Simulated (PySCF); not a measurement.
This PySCF input asks for the NMR shieldings of SMILES [CH3][GeH2][CH2]F, C2H7FGe; the geometry comes from GFN2-xTB.

```python
import basis_set_exchange as bse
import numpy as np
from pyscf import gto, dft
from pyscf.prop import nmr

atoms = """
C    -1.522054    0.070546    0.635413
Ge   -0.115774   -0.564611   -0.579705
C     1.566607    0.440124   -0.222695
F     1.909579    0.235752    1.099563
H    -1.185356   -0.015108    1.665934
H    -1.754324    1.114740    0.438795
H    -2.433977   -0.509588    0.523517
H     0.160019   -2.027362   -0.384868
H    -0.482171   -0.366280   -2.026371
H     2.415364    0.105667   -0.822815
H     1.447510    1.518791   -0.352730
"""
names = dict.fromkeys(["C", "Ge", "F", "H"], "pcSseg-1")
basis = {el: gto.basis.parse(bse.get_basis(n, elements=[el], fmt="nwchem")) for el, n in names.items()}
mol = gto.M(atom=atoms, basis=basis, charge=0, verbose=0)
mf = dft.RKS(mol, xc="PBE0")
mf.grids.level = 2
mf.grids.alignment = dft.numint.BLKSIZE   # the property module wants whole blocks of grid points
mf.conv_tol = 1e-9
mf.kernel()

calc = nmr.RKS(mf)   # GIAO
C = mf.mo_coeff
Co = C[:, mf.mo_occ > 0]
resp = mf.gen_response(singlet=True, hermi=2)
def vind(x):   # induced exchange potential for any number of trial vectors
    d = np.einsum("pi,xij,qj->xpq", C, 2 * x.reshape(-1, C.shape[1], Co.shape[1]), Co, optimize=True)
    return np.einsum("xpq,pi,qj->xij", resp(d - d.transpose(0, 2, 1)), C, Co, optimize=True).ravel()
mo1, _ = nmr.rhf.solve_mo1(calc, with_cphf=vind)
sigma = calc.kernel(mo1)
for i, s in enumerate(sigma):   # ppm
    w = np.linalg.eigvalsh((s + s.T) / 2)
    print("%2d %-2s iso %8.1f  s11 %8.1f  s22 %8.1f  s33 %8.1f" % (i, mol.atom_pure_symbol(i), w.mean(), *w))
```

Question: Give the expected output.

Answer: 
```
 0 C  iso    195.7  s11    190.0  s22    196.1  s33    201.1
 1 Ge iso   1488.4  s11   1390.5  s22   1489.4  s33   1585.3
 2 C  iso    105.8  s11     53.4  s22     85.6  s33    178.5
 3 F  iso    467.0  s11    408.6  s22    483.6  s33    508.9
 4 H  iso     31.0  s11     25.5  s22     28.8  s33     38.7
 5 H  iso     31.4  s11     26.2  s22     28.1  s33     39.8
 6 H  iso     31.4  s11     26.0  s22     28.0  s33     40.2
 7 H  iso     27.7  s11     21.3  s22     22.5  s33     39.2
 8 H  iso     27.8  s11     21.4  s22     22.4  s33     39.6
 9 H  iso     26.5  s11     21.5  s22     27.0  s33     30.9
10 H  iso     26.6  s11     21.5  s22     27.1  s33     31.1
```

These numbers come from an equivalent density-fitted implementation of the same equations, which agrees with the script to about 0.01 ppm for H and up to a few tenths of a ppm for heavy atoms, so last digits may differ.

Relativistic effects, spin–orbit coupling among them, are left out; they matter for Ge and for the light atoms bonded to it.

Size and cost of the density-fitted run: 127 basis functions, 20 s wall time on 1 thread of an Arm Neoverse N1, shared host; peak memory 0.57 GiB.
